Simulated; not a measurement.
Values are calculated unless marked as measured or tabulated.
Species: Sg8+. Configuration: [Rn] 5f11 6d1 (not the ground configuration).

Code: a radial shooting solver on a logarithmic mesh with Libxc functionals. Model: scalar-relativistic Kohn-Sham, LDA (Slater exchange, Perdew-Wang correlation), spin-polarised, spherical densities, point nucleus; open shells are filled with parallel spins first (spin-orbit coupling, left out, can overturn this in heavy ions).

Energy parts (Ry):
| part | energy |
|---|---|
| total | -80994.0692 |
| kinetic | 103687.1332 |
| electron-nucleus | -211917.3934 |
| Hartree | 28418.2455 |
| exchange-correlation | -1182.0545 |

Orbitals (lengths in bohr, moments of r in powers of bohr; r(90%) holds 90 % of the orbital's charge):
| orbital | occ. | eigenvalue (Ry) | <r^4> | r(90%) | <r> | <1/r> |
|---|---|---|---|---|---|---|
| 1s down | 1 | -12240.52 | 8.676e-08 | 0.0204 | 0.01082 | 165.6 |
| 1s up | 1 | -12240.52 | 8.676e-08 | 0.0204 | 0.01082 | 165.6 |
| 2s up | 1 | -2434.087 | 0.00001098 | 0.0716 | 0.04543 | 39.00 |
| 2s down | 1 | -2434.080 | 0.00001098 | 0.0716 | 0.04543 | 39.00 |
| 2p up | 3 | -1890.549 | 0.00001218 | 0.0734 | 0.04467 | 29.08 |
| 2p down | 3 | -1890.542 | 0.00001218 | 0.0734 | 0.04467 | 29.08 |
| 3s up | 1 | -648.4975 | 0.0003890 | 0.174 | 0.1181 | 14.04 |
| 3s down | 1 | -648.4474 | 0.0003889 | 0.174 | 0.1181 | 14.04 |
| 3p up | 3 | -502.4439 | 0.0005386 | 0.189 | 0.1263 | 11.34 |
| 3p down | 3 | -502.3899 | 0.0005386 | 0.189 | 0.1263 | 11.34 |
| 3d up | 5 | -404.9482 | 0.0004274 | 0.179 | 0.1160 | 10.31 |
| 3d down | 5 | -404.9022 | 0.0004273 | 0.179 | 0.1160 | 10.31 |
| 4s up | 1 | -185.7383 | 0.007380 | 0.361 | 0.2525 | 6.147 |
| 4s down | 1 | -185.6992 | 0.007379 | 0.361 | 0.2525 | 6.146 |
| 4p up | 3 | -138.4374 | 0.01141 | 0.403 | 0.2797 | 5.113 |
| 4p down | 3 | -138.4010 | 0.01140 | 0.403 | 0.2797 | 5.113 |
| 4d up | 5 | -101.3103 | 0.01389 | 0.425 | 0.2887 | 4.596 |
| 4d down | 5 | -101.2698 | 0.01387 | 0.425 | 0.2887 | 4.596 |
| 4f up | 7 | -65.25742 | 0.01320 | 0.421 | 0.2761 | 4.251 |
| 4f down | 7 | -65.20354 | 0.01318 | 0.421 | 0.2761 | 4.251 |
| 5s up | 1 | -52.24717 | 0.1114 | 0.708 | 0.5034 | 2.889 |
| 5s down | 1 | -52.10535 | 0.1111 | 0.708 | 0.5031 | 2.892 |
| 5p up | 3 | -36.70025 | 0.1961 | 0.817 | 0.5768 | 2.403 |
| 5p down | 3 | -36.53255 | 0.1958 | 0.816 | 0.5764 | 2.406 |
| 5d up | 5 | -23.46045 | 0.3443 | 0.943 | 0.6542 | 2.047 |
| 5d down | 5 | -23.28182 | 0.3443 | 0.943 | 0.6539 | 2.048 |
| 6s up | 1 | -15.26208 | 1.931 | 1.45 | 1.031 | 1.314 |
| 6s down | 1 | -15.10874 | 1.943 | 1.45 | 1.033 | 1.311 |
| 5f up | 7 | -11.15509 | 0.9321 | 1.21 | 0.8044 | 1.610 |
| 6p up | 3 | -10.99229 | 4.090 | 1.75 | 1.242 | 1.056 |
| 5f down | 4 | -10.97782 | 0.9417 | 1.22 | 0.8056 | 1.608 |
| 6p down | 3 | -10.85847 | 4.130 | 1.75 | 1.245 | 1.053 |
| 6d up | 1 | -7.32720 | 10.20 | 2.20 | 1.553 | 0.8253 |
| 6d down | 0 | -7.21455 | 10.41 | 2.21 | 1.560 | 0.8213 |

The highest occupied level is 6d up at -99.692 eV. Summed over all electrons, <r^2> = 34.47 bohr^2, which gives a Langevin (diamagnetic) susceptibility term of -27.3 x 10^-6 cm^3/mol.

Time and hardware: the calculation behind this took 0.39 s (wall time) on one thread (processor not recorded).
